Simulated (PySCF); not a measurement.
## Radial density of Pu²⁺ (plutonium, charge +2)

UHF, [Rn] 5f5 7s1, one real determinant (an excited configuration). Calculation: PySCF 2.14, in cc-pVDZ-X2C (9s8p6d4f1g, 100 functions); the spin-free X2C one-electron Hamiltonian (Gaussian nucleus).

```json
{"r (bohr)": "0.0110", "4πr²ρ (e/bohr)": "132.9", "4πr²(ρα − ρβ)": "0.0013"}
{"r (bohr)": "0.0186", "4πr²ρ (e/bohr)": "120.9", "4πr²(ρα − ρβ)": "0.0021"}
{"r (bohr)": "0.0312", "4πr²ρ (e/bohr)": "170.9", "4πr²(ρα − ρβ)": "0.0056"}
{"r (bohr)": "0.0525", "4πr²ρ (e/bohr)": "169.5", "4πr²(ρα − ρβ)": "0.0016"}
{"r (bohr)": "0.0883", "4πr²ρ (e/bohr)": "158.2", "4πr²(ρα − ρβ)": "0.0924"}
{"r (bohr)": "0.149", "4πr²ρ (e/bohr)": "150.1", "4πr²(ρα − ρβ)": "0.6139"}
{"r (bohr)": "0.250", "4πr²ρ (e/bohr)": "124.5", "4πr²(ρα − ρβ)": "1.0587"}
{"r (bohr)": "0.420", "4πr²ρ (e/bohr)": "71.42", "4πr²(ρα − ρβ)": "0.0185"}
{"r (bohr)": "0.707", "4πr²ρ (e/bohr)": "39.49", "4πr²(ρα − ρβ)": "2.9587"}
{"r (bohr)": "1.19", "4πr²ρ (e/bohr)": "15.97", "4πr²(ρα − ρβ)": "4.2737"}
{"r (bohr)": "2.00", "4πr²ρ (e/bohr)": "5.338", "4πr²(ρα − ρβ)": "1.2135"}
{"r (bohr)": "3.36", "4πr²ρ (e/bohr)": "0.5736", "4πr²(ρα − ρβ)": "0.3719"}
{"r (bohr)": "5.66", "4πr²ρ (e/bohr)": "0.05801", "4πr²(ρα − ρβ)": "0.0575"}
{"r (bohr)": "9.52", "4πr²ρ (e/bohr)": "0.0001832", "4πr²(ρα − ρβ)": "0.0002"}
```

Densities and radii are taken from the X2C orbitals without a picture-change correction, which distorts them close to the nucleus.

⟨L²⟩ = 26.10 against 30 for a pure H term, so this real determinant mixes terms. Spin-orbit coupling, absent here, splits the open shell strongly. The s, p, d and f populations moved away from the nominal configuration during the SCF.
